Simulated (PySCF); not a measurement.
# Dipole moment and polarisability of BMe2(OMe)

BMe2(OMe), C3H9BO.
Structure used (PBE0-D3(BJ)/def2-SVP), in Å, numbered top down from 1:
```
atom  x, y, z in Å
B1    -0.1149    0.3964   -0.1665
C2     1.4134    0.0017   -0.2972
H3     1.8678   -0.2168    0.6844
H4     2.0111    0.7918   -0.7730
H5     1.5317   -0.9157   -0.9002
C6    -0.6766    1.7553   -0.7277
H7    -0.1904    2.6013   -0.2104
H8    -1.7652    1.8550   -0.6128
H9    -0.4167    1.8729   -1.7935
O10   -1.0158   -0.4235    0.4377
C11   -0.7158   -1.6775    0.9849
H12    0.3442   -1.7777    1.2685
H13   -0.9588   -2.4778    0.2661
H14   -1.3334   -1.8292    1.8830
```

Level: B3LYP/def2-SVPD (PySCF), static field, nuclei fixed, core orbitals frozen in the response. The polarisability tensor in these axes (au):

```
x   57.61  0.37 -2.29
y    0.37 63.44 -7.42
z   -2.29 -7.42 52.03
```

Q: What are the eigenvalues, a third of the trace, and Δα (Δα² = ½Σ(αi − αj)² over the three pairs)?

A: Principal values 48.00, 57.79 and 67.29 au; mean 57.69 au = 8.55 Å³ = 9.51 × 10⁻⁴⁰ C²·m²/J; Δα = 16.71 au (29 % of the mean).

Q: What is the dipole moment, and where does it point?

A: (0.78, -1.05, 0.34) D, 1.35 D in size, pointing from the negative to the positive side. Measured along this direction, the outermost atoms are H8 at the negative end and H12 at the positive end.

Q: Give the principal axes and the span of the nuclei along them.

A: Largest value along (0.14, 0.88, -0.45), where the nuclei span 5.05 Å; middle along (0.97, -0.21, -0.11), 3.91 Å; least along (0.20, 0.42, 0.89), 1.87 Å. The response follows the extents in order.

Q: Estimate the molar refractivity from the static electronic polarisability.

A: Lorentz–Lorenz: R = (4π/3)N_A α = 2.5225 cm³/(mol·Å³) × 8.55 Å³ = 21.6 cm³/mol, in the limit of long wavelengths.

Q: Rayleigh depolarisation ratio (linearly polarised light, static tensor)?

A: ρ = 3Δα²/(45ᾱ² + 4Δα²) = 837.2/(149777 + 1116.3) = 0.00555.

Isolated species at its PBE0-D3(BJ)/def2-SVP geometry (one conformer only).

The run behind these numbers computed excited states as well. The run took 19 s (grids of density and orbitals included) on an Arm Neoverse V2 with one thread, on a shared host, and the process peaked at 0.84 GiB of memory.
